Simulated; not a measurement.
Values are calculated unless marked as measured or tabulated.
The chlorine ion Cl9+, 8 electrons, occupied as [He] 2s2 2p4 (the NIST ground configuration).

Code: a radial shooting solver on a logarithmic mesh with Libxc functionals. Model: scalar-relativistic Kohn-Sham, BLYP, spin-polarised, spherical densities, point nucleus; open shells are filled with parallel spins first.

Energy parts (Ry):
part                       energy
total                  -838.03768
kinetic                 842.61545
electron-nucleus      -1841.39479
Hartree                 203.53343
exchange-correlation    -42.79177

Orbitals (lengths in bohr, moments of r in powers of bohr; <r^-3> diverges for s and p1/2; r(90%) holds 90 % of the orbital's charge):
[
 {"orbital": "1s up", "occ.": "1", "eigenvalue (Ry)": "-223.4556", "<1/r>": "16.69", "<r^2>": "0.01110", "r(90%)": "0.162", "<r^-3>": "-"},
 {"orbital": "1s down", "occ.": "1", "eigenvalue (Ry)": "-223.0824", "<1/r>": "16.71", "<r^2>": "0.01106", "r(90%)": "0.162", "<r^-3>": "-"},
 {"orbital": "2s up", "occ.": "1", "eigenvalue (Ry)": "-36.22990", "<1/r>": "3.525", "<r^2>": "0.2061", "r(90%)": "0.647", "<r^-3>": "-"},
 {"orbital": "2s down", "occ.": "1", "eigenvalue (Ry)": "-35.52374", "<1/r>": "3.494", "<r^2>": "0.2092", "r(90%)": "0.652", "<r^-3>": "-"},
 {"orbital": "2p up", "occ.": "3", "eigenvalue (Ry)": "-32.29791", "<1/r>": "3.442", "<r^2>": "0.1699", "r(90%)": "0.609", "<r^-3>": "120.2"},
 {"orbital": "2p down", "occ.": "1", "eigenvalue (Ry)": "-31.48843", "<1/r>": "3.415", "<r^2>": "0.1737", "r(90%)": "0.616", "<r^-3>": "118.4"},
 {"orbital": "3s up", "occ.": "0", "eigenvalue (Ry)": "-13.12232", "<1/r>": "1.315", "<r^2>": "1.348", "r(90%)": "1.58", "<r^-3>": "-"},
 {"orbital": "3s down", "occ.": "0", "eigenvalue (Ry)": "-12.97164", "<1/r>": "1.299", "<r^2>": "1.375", "r(90%)": "1.59", "<r^-3>": "-"},
 {"orbital": "3p up", "occ.": "0", "eigenvalue (Ry)": "-11.98867", "<1/r>": "1.265", "<r^2>": "1.360", "r(90%)": "1.60", "<r^-3>": "24.14"},
 {"orbital": "3p down", "occ.": "0", "eigenvalue (Ry)": "-11.82822", "<1/r>": "1.251", "<r^2>": "1.394", "r(90%)": "1.62", "<r^-3>": "23.63"},
 {"orbital": "3d up", "occ.": "0", "eigenvalue (Ry)": "-10.48910", "<1/r>": "1.165", "<r^2>": "1.190", "r(90%)": "1.54", "<r^-3>": "3.083"},
 {"orbital": "3d down", "occ.": "0", "eigenvalue (Ry)": "-10.31630", "<1/r>": "1.141", "<r^2>": "1.236", "r(90%)": "1.57", "<r^-3>": "2.889"}
]

The highest occupied level is 2p down at -428.42 eV. For comparison, the ionisation energy in NIST's Atomic Spectra Database is 456.7 eV (semi-empirical). In exact Kohn-Sham theory the highest level is minus the ionisation energy, but local and semilocal functionals leave it too shallow, through self-interaction and a potential that decays too fast; potentials with the right tail come closer. The density falls to 0.001 e/bohr^3 at r = 1.29 bohr.

Run time: the run behind this took 0.13 s on one thread (processor not recorded).
